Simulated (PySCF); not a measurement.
Isomers of C4H13AlN2, from PySCF 2.14.0, PBE0-D3(BJ)/def2-SVP geometry optimisation, gas phase. One conformer each, no zero-point energy, no frequencies.

Question: Which isomer lies lower at this level?
A. `[CH2:1]=[N:2][AlH2-:3][N+:4]([CH3:5])([CH3:6])[CH3:7]` with C1–N2–Al3–N4 177°: A = 3555, B = 1302, C = 1203 MHz, dipole 4.03 D
B. `[NH3+:1][AlH2-:2][N:3]1[CH2:4][CH2:5][CH2:6][CH2:7]1` with N1–Al2–N3–C4 89°, Al2–N3–C4–C5 -137°, N3–C4–C5–C6 -24°, C4–C5–C6–C7 -1°, C5–C6–C7–N3 26°: A = 3483, B = 1260, C = 1235 MHz, dipole 5.29 D

Answer: B. That is `[NH3+][AlH2-][N]1CCCC1`, 29.3 kcal/mol below the other.

```json
{"SMILES": "[NH3+][AlH2-][N]1CCCC1", "mapped SMILES": "[NH3+:1][AlH2-:2][N:3]1[CH2:4][CH2:5][CH2:6][CH2:7]1", "E (Eh)": "-511.53165", "relative (kcal/mol)": "0.0", "relative (kJ/mol)": "0.0", "dipole (D)": "5.29"}
{"SMILES": "C=[N][AlH2-][N+](C)(C)C", "mapped SMILES": "[CH2:1]=[N:2][AlH2-:3][N+:4]([CH3:5])([CH3:6])[CH3:7]", "E (Eh)": "-511.48494", "relative (kcal/mol)": "29.3", "relative (kJ/mol)": "122.6", "dipole (D)": "4.03"}
```

As drawn, the lower has an N–H bond, which the higher lacks.

Cost: of two timed runs behind this (PBE0-D3(BJ)/def2-SVP geometry optimisation; inputs of 20 atoms), the shorter needed 7.3 min of wall time and the longer 12 min, on one thread of Arm Neoverse N1 (where recorded). Some hosts were shared with other jobs, which can slow a run.
